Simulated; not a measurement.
Lr XLIV, configuration [Kr] 4d10 4f14.

All-electron calculation, non-relativistic Kohn-Sham, PBE, spin-polarised, spherical densities, point nucleus; relativity is left out, which matters for an element this heavy. Program: a radial shooting solver on a logarithmic mesh with Libxc functionals.

Energy parts (eV):
part                       energy
total                  -886686.00
kinetic                 886579.79
electron-nucleus      -2003768.52
Hartree                 243055.13
exchange-correlation    -12552.40

Orbitals (lengths in bohr, moments of r in powers of bohr; <r^-3> diverges for s and p1/2):
| orbital | occ. | eigenvalue (eV) | <r^-3> |
|---|---|---|---|
| 1s | 2 | -128594.5 | - |
| 2s | 2 | -24094.77 | - |
| 2p | 6 | -23451.21 | 40080 |
| 3s | 2 | -7405.563 | - |
| 3p | 6 | -7083.817 | 9355 |
| 3d | 10 | -6484.465 | 1726 |
| 4s | 2 | -3017.070 | - |
| 4p | 6 | -2861.772 | 2661 |
| 4d | 10 | -2572.026 | 462.4 |
| 4f | 14 | -2169.841 | 129.2 |
| 5s | 0 | -1625.475 | - |
| 5p | 0 | -1552.776 | 990.6 |

The highest occupied level is 4f at -2169.8 eV. For comparison, the ionisation energy in NIST's Atomic Spectra Database is 2010 eV (theoretical). In exact Kohn-Sham theory the highest level is minus the ionisation energy, but local and semilocal functionals leave it too shallow, through self-interaction and a potential that decays too fast; potentials with the right tail come closer. The electron density at the nucleus is 7.905e+05 e/bohr^3. The density falls to 0.001 e/bohr^3 at r = 0.92 bohr. Virial ratio -V/T = 2.00012.

The run behind this took 0.19 s of wall time on one thread (processor not recorded).
